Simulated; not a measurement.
The numbers below are computed, except where a source is named.
Se IV, 31 electrons, occupied as [Ar] 3d10 4s2 4p0.5 5p0.5 (fractional occupations, a model configuration).

Level of theory: Dirac Kohn-Sham, LDA (Slater exchange, Perdew-Wang correlation), spin-unpolarised, spherical densities, point nucleus; open shells are shared between the two j in proportion to 2j + 1 (a radial shooting solver on a logarithmic mesh with Libxc functionals).

Energy parts (eV):
| part | energy |
|---|---|
| total | -65966.402 |
| kinetic | 67527.740 |
| electron-nucleus | -158151.281 |
| Hartree | 26929.482 |
| exchange-correlation | -2272.342 |

Orbitals (lengths in bohr, moments of r in powers of bohr; r(max) is where P^2 peaks):
| orbital | occ. | eigenvalue (eV) | <1/r> | <r^2> | <r> | r(max) |
|---|---|---|---|---|---|---|
| 1s1/2 | 2 | -12520.64 | 34.52 | 0.002623 | 0.04414 | 0.02884 |
| 2s1/2 | 2 | -1644.425 | 7.673 | 0.04535 | 0.1960 | 0.1648 |
| 2p1/2 | 2 | -1480.912 | 7.646 | 0.03491 | 0.1686 | 0.1296 |
| 2p3/2 | 4 | -1439.222 | 7.410 | 0.03637 | 0.1724 | 0.1327 |
| 3s1/2 | 2 | -252.6547 | 2.498 | 0.3804 | 0.5746 | 0.5028 |
| 3p1/2 | 2 | -196.6791 | 2.381 | 0.3981 | 0.5823 | 0.4945 |
| 3p3/2 | 4 | -190.7816 | 2.324 | 0.4126 | 0.5929 | 0.5032 |
| 3d3/2 | 4 | -93.7991 | 2.050 | 0.4837 | 0.6232 | 0.4491 |
| 3d5/2 | 6 | -92.8945 | 2.035 | 0.4902 | 0.6274 | 0.4518 |
| 4s1/2 | 2 | -52.2911 | 0.8238 | 2.956 | 1.617 | 1.433 |
| 4p1/2 | 0.166667 | -39.5207 | 0.7204 | 3.803 | 1.828 | 1.596 |
| 4p3/2 | 0.333333 | -38.8834 | 0.7090 | 3.909 | 1.854 | 1.621 |
| 5p1/2 | 0.166667 | -16.4077 | 0.3225 | 19.01 | 4.121 | 3.956 |
| 5p3/2 | 0.333333 | -16.2481 | 0.3193 | 19.35 | 4.159 | 3.997 |

The highest occupied level is 5p3/2 at -16.248 eV. The density falls to 0.001 e/bohr^3 at r = 3.89 bohr. Summed over all electrons, <r^2> = 25.86 bohr^2, which gives a Langevin (diamagnetic) susceptibility term of -20.5 x 10^-6 cm^3/mol.

Timing: the run behind this took 0.14 s on one thread (processor not recorded).
